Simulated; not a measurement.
Start from `C[Si](C)(N)F` and change one atom or group to get `C[Si](N)(F)Cl`.

PBE0-D4/def2-TZVP geometries, multiplicity 1. Each molecule was computed in one conformer, which needn't be the lowest.

| property | `C[Si](C)(N)F` |
| --- | --- |
| LUMO energy (PBE/def2-TZVPP) / eV | 0.03 |
| HOMO–LUMO gap (PBE/def2-TZVPP) / eV | 6.24 |
| HOMO–LUMO gap (ωB97M-V/def2-TZVPP) / eV | 12.35 |
| HOMO energy (PBE/def2-TZVPP) / eV | -6.21 |
| zero-point energy (PBE0-D4/def2-TZVP) / kJ/mol | 270.6 |
| size of the dipole moment (ωB97M-V/def2-TZVPP) / D | 1.55 |

Q: What does the change do to each property? (An estimate is asked.)

A: The calculation gave: 
```json
{"property": "LUMO energy (PBE/def2-TZVPP) / eV", "`C[Si](N)(F)Cl`": "-0.12", "shift": "-0.15"}
{"property": "HOMO–LUMO gap (PBE/def2-TZVPP) / eV", "`C[Si](N)(F)Cl`": "6.48", "shift": "0.24"}
{"property": "HOMO–LUMO gap (ωB97M-V/def2-TZVPP) / eV", "`C[Si](N)(F)Cl`": "12.63", "shift": "0.28"}
{"property": "HOMO energy (PBE/def2-TZVPP) / eV", "`C[Si](N)(F)Cl`": "-6.59", "shift": "-0.38"}
{"property": "zero-point energy (PBE0-D4/def2-TZVP) / kJ/mol", "`C[Si](N)(F)Cl`": "178.6", "shift": "-92.0"}
{"property": "size of the dipole moment (ωB97M-V/def2-TZVPP) / D", "`C[Si](N)(F)Cl`": "2.53", "shift": "0.98"}
```

With PBE0 the HOMO falls by 0.40 eV and the LUMO falls by 0.12 eV, so the gap widens by about 0.28 eV. PBE moves the HOMO by -0.38 eV and ωB97M-V by -0.36 eV. The zero-point energy changes by -92.0 kJ/mol with -9 modes. Dipoles are sizes alone; their direction can turn.

Positive LUMOs are unbound, so they and the gaps depend on the basis.

Wall times of runs on species here (10 to 13 atoms): PBE0-D4/def2-TZVPP single point (2 runs), 2.6 to 4.6 s each; B97M-V/def2-TZVPP single point (2 runs), 6.5 to 9.5 s each; wB97M-V/def2-TZVPP single point (2 runs), 9.5 to 14 s each; PBE0-D4/def2-TZVP relaxation (2 runs), 46 to 48 s each; PBE0-D4/def2-TZVP vibrational analysis (2 runs), 2.5 to 3.4 min each. They ran on 4 threads of Intel Xeon at 2.8 GHz (where recorded). Some hosts were shared with other jobs. The program was a development build.
